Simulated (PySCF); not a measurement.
Molecule: Al(H)(NMe2)(nPr), SMILES C[N](C)[AlH][CH2]CC. Atoms near the plane z = 0.6 Å, at the GFN2-xTB optimised geometry (x, y, z in Å): Al1 (-0.7, -0.3, 0.0), H2 (-1.5, -1.7, 0.0), N3 (-1.8, 1.1, 0.0), C4 (-3.2, 0.9, 0.0), C5 (-1.4, 2.5, 0.0), H6 (-3.7, 1.4, 0.9), H8 (-3.5, -0.1, 0.0), H10 (-1.8, 3.0, 0.9), H11 (-0.3, 2.5, 0.0), C12 (1.3, -0.3, 0.0), C13 (1.7, -1.8, 0.0), C14 (3.3, -2.0, 0.0), H15 (1.7, 0.2, 0.9), H17 (1.3, -2.3, 0.9), H20 (3.5, -3.0, 0.0), H21 (3.7, -1.5, 0.9).

Computed with PBE0/def2-SVP run with PySCF 2.14.0. The values are rescaled to run from 0 to 1.

```
|5555555555555555555555555555555|
|5555555555555555555555555555555|
|5555555555555555555555555555555|
|5555555555555555555555555555555|
|5555555555555555555555555555555|
|5555555555555555555555555555555|
|5555555555555555555555555555555|
|5555555555665555555555555555555|
|5555555555555555555555555555555|
|5555555555444555555555555555555|
|5555555554334555555555555555555|
|5555565543223555555555555555555|
|5555565442003566655545555555555|
|5555555443124666655444455555555|
|5555555544456787754334455555555|
|5555555555678898764234455555555|
|5555555556689999764334455555555|
|5555555566789999765444555555555|
|5555555556778998765444555555555|
|5555555556677877654334555555555|
|5555555555666666654334555555555|
|5555555555566666555444555555555|
|5555555555555555555555555555555|
|5555555555555555555555555555555|
|5555555555555555555555555555555|
|5555555555555555555555555555555|
|5555555555555555555555555555555|
|5555555555555555555555555555555|
|5555555555555555555555555555555|
|5555555555555555555555555555555|
|5555555555555555555555555555555|
```
Scale: ten equal steps from 0.000 (start of '0') to 1.00 (end of '9'), in the order '0123456789'; x runs from -6.00 to 6.00, y from -6.00 (bottom) to 6.00 (top).

**Question.** Which quantity is mapped?
A) deformation density (molecule minus spherical neutral atoms)
B) an orbital amplitude
C) log10 of the electron density
D) electron localisation function

**Answer.** B, an orbital amplitude. In full: LUMO amplitude (bohr^(-3/2)).
